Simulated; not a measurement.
Consider the atomization: `C=C([SiH3])BN` → B• + 2 C• + 8 H• + N• + Si•.

Computed with an electronic-structure code on PBE0-D4/def2-TZVP structures; ΔE is electronic, products minus reactants. CBS: MP2 limit from def2 TZ/QZ plus the TZ coupled-cluster correction, frozen cores. This one scheme is used for every species, atoms too. DFT in def2-TZVPP. B3LYP here is the variant with VWN-RPA as its local correlation; programs differ in this. Open shells (•) are unrestricted, without spin–orbit coupling. Spin–orbit coupling would lower the free atoms: a little for B, C, Si. Each species was taken in one conformer, which may not be the lowest.

```csv
level,ΔE (kcal/mol)
B3LYP-D4,1172.7
ωB97M-V,1171.7
```

Task: What does CCSD(T)/CBS give? (Best estimate.)

Result: the program gave: +1164.2 kcal/mol. The listed levels differ from it by 8.5, 7.5 kcal/mol.

Largest T1 diagnostic among the species: 0.014.

The D4 term adds +10.3 kcal/mol with B3LYP and +5.4 kcal/mol with PBE0; it sums over pairs of atoms, weighted by their polarisabilities, and B3LYP, whose exchange is more repulsive, gets the larger term. From BLYP to BHLYP (50 % exact exchange), in def2-TZVPP and without D4, ΔE moves by −15.9 kcal/mol: exact exchange takes away binding that semilocal exchange gives to molecules.

For atomizations the MP2-based limit and the directly extrapolated one differ by several kJ/mol either way, and by 10 to 25 for some Ge, Se and Sn compounds, so smaller differences from it don't rank the levels.

Wall times of runs on species here (13 atoms): PBE0-D4/def2-TZVPP single point, 3.3 s; B3LYP-D4/def2-TZVPP single point, 5.5 s; B97M-V/def2-TZVPP single point, 10 s; PBE0-D4/def2-TZVP relaxation, 30 s; CCSD(T)/def2-TZVPP single point, 3.1 min; PBE0-D4/def2-TZVP vibrational analysis, 3.3 min. They ran on 4 threads of Arm Neoverse V1. The hosts were shared with other jobs. The program was a development build.
